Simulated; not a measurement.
Q: These are the eigenvalues of the occupied orbitals of an atom or ion with whole-number occupations (hartree). All-electron calculation, scalar-relativistic Kohn-Sham, LDA (Slater exchange, VWN5 correlation), spin-polarised, spherical densities, finite nucleus; Fermi nuclear charge, rms radius of each element as measured or else 0.836 A^(1/3) + 0.57 fm. Program: a radial shooting solver on a logarithmic mesh with Libxc functionals.

orbital  eigenvalue
1s down   -5239.294
1s up     -5239.294
2s up     -1015.847
2s down   -1015.844
2p up     -817.8401
2p down   -817.8372
3s up     -266.2676
3s down   -266.2224
3p up     -212.3361
3p down   -212.2886
3d up     -171.3285
3d down   -171.2896
4s up     -74.01043
4s down   -73.97742
4p up     -56.44414
4p down   -56.41329
4d up     -40.83583
4d down   -40.80166
4f up     -25.05283
4f down   -25.00559
5s up     -20.22372
5s down   -20.08542
5p up     -14.54592
5p down   -14.37873
5d up      -9.13992
5d down    -8.95548
6s up      -5.89044
6s down    -5.74633
6p up      -4.32117
6p down    -4.21729
5f up      -4.07993

Which element is it, and in what charge state? The configuration may be excited. Open shells, if any, are filled with parallel spins first.

A: Z = 100, fermium, charge +7: Fm7+ in [Rn] 5f7. The list shows which subshells hold electrons but not how many an open one holds; the 1s level, -5239.3 hartree, gives Z - s = 102.4 by -(Z - s)^2/2, which with screening and relativity narrows Z to a few neighbours, and the depths of the outer levels then fix element, charge and occupations together.

Time and hardware: the calculation behind this took 0.3 s of wall time on one thread (processor not recorded).
